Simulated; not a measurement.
CH6FNSSi, SMILES `N[SiH2]C(F)S`, one more setting.

```yaml
crystal:
  periodic: [false, false, false]
  atoms:
    - {symbol: N, position_ang: [0.248925, 1.410973, 0.740389]}
    - {symbol: Si, position_ang: [-0.849920, 0.190936, 0.249423]}
    - {symbol: C, position_ang: [0.079445, -1.305635, -0.467693]}
    - {symbol: F, position_ang: [0.625046, -2.058977, 0.574792]}
    - {symbol: S, position_ang: [1.320544, -0.795551, -1.645487]}
    - {symbol: H, position_ang: [0.667675, 1.414583, 1.654877]}
    - {symbol: H, position_ang: [0.222503, 2.329452, 0.333115]}
    - {symbol: H, position_ang: [-1.711439, 0.743002, -0.824950]}
    - {symbol: H, position_ang: [-1.660256, -0.315302, 1.388797]}
    - {symbol: H, position_ang: [-0.596961, -1.965228, -1.021607]}
    - {symbol: H, position_ang: [1.719839, 0.294746, -0.961255]}
basis:
  gaussian: {orbitals: "6-31++G**"}
magnetization: {spin_polarized: true, initial_magnetization: 2}
hamiltonian: {xc: {name: PBE}}
```

```sh
$ dft run in.yaml --threads 4 --pin off --events-out ev --progress --plain --max-ram 10444MiB
```

Shortened log:

```
Functional definition: PBE
1400 factors; their error is unknown
mean field evaluation 1: about -24015.6162 eV, gradient 6.3e1 eV
mean field evaluation 2: about -23886.0470 eV, gradient 1.4e2 eV
mean field evaluation 4: about -24017.2713 eV, gradient 4.8e1 eV
mean field evaluation 8: about -24034.7415 eV, gradient 5.2e0 eV
mean field evaluation 16: about -24034.8587 eV, gradient 1.6e-1 eV
mean field evaluation 32: about -24033.4084 eV, gradient 4.5e0 eV
mean field -24034.85885071 eV, -883.2647713512 hartree, gradient 8.7e-6 eV, S^2 2.002635; 8 other end points of the search recorded, 0 dependent functions left out
reference -24034.85891915 eV, -883.2647738662 hartree; 30, 28 occupied and 109, 111 virtual orbitals, 1400 factors
Total energy: -24034.85891915 eV, -883.2647738662 hartree
```

It took 7 s on 4 threads of an Intel Xeon 6975P-C on a shared host, with 0.46 GiB of host memory at the peak.
